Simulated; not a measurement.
Species: Al IV. Configuration: 1s1 2s2 2p6 3s1 (not the ground configuration).

All-electron calculation, non-relativistic Kohn-Sham, BLYP, spin-unpolarised, spherical densities, point nucleus. Program: a radial shooting solver on a logarithmic mesh with Libxc functionals.

Energy parts (eV):
| part | energy |
|---|---|
| total | -4967.871 |
| kinetic | 4959.198 |
| electron-nucleus | -11770.400 |
| Hartree | 2234.113 |
| exchange-correlation | -390.783 |

Orbitals (lengths in bohr, moments of r in powers of bohr):
1s: occ. 1; eigenvalue (eV) -1675.587; <r> 0.1178; <1/r> 12.82
2s: occ. 2; eigenvalue (eV) -167.8606; <r> 0.5866; <1/r> 2.500
2p: occ. 6; eigenvalue (eV) -132.6554; <r> 0.5363; <1/r> 2.454
3s: occ. 1; eigenvalue (eV) -38.7674; <r> 1.883; <1/r> 0.7322
3p: occ. 0; eigenvalue (eV) -31.0355; <r> 2.051; <1/r> 0.6590

The highest occupied level is 3s at -38.767 eV. The electron density at the nucleus is 792 e/bohr^3.

Cost: the run behind this needed 0.05 s (wall time) on one thread (processor not recorded).
